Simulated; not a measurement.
The gradient vanishes at this geometry of OsH4.

```xyz
5

Os     0.0245    -0.0154    -0.3158
H     -0.7783     0.0278     1.1194
H      1.5642     0.0103    -0.9831
H     -0.4676     1.5459     0.0079
H     -0.3428    -1.5686     0.1715
```
Charge 0, spin multiplicity 5.

**Question.** Is this stationary point a minimum or a saddle point for CCSD(T)/def2-TZVP with def2 ECPs, unrestricted, no frozen orbitals? Give the evidence from the Hessian.

**Answer.** Minimum. Modes (cm⁻¹): 375, 433, 737, 765, 823, 1936, 1947, 2081, 2117. At this level the state lies 1.83 eV above the end found at multiplicity 1. At this point <S²> of the reference = 6.05. Frozen orbitals beyond the core potentials: 0. Spin–orbit coupling is left out, which matters for heavy atoms.
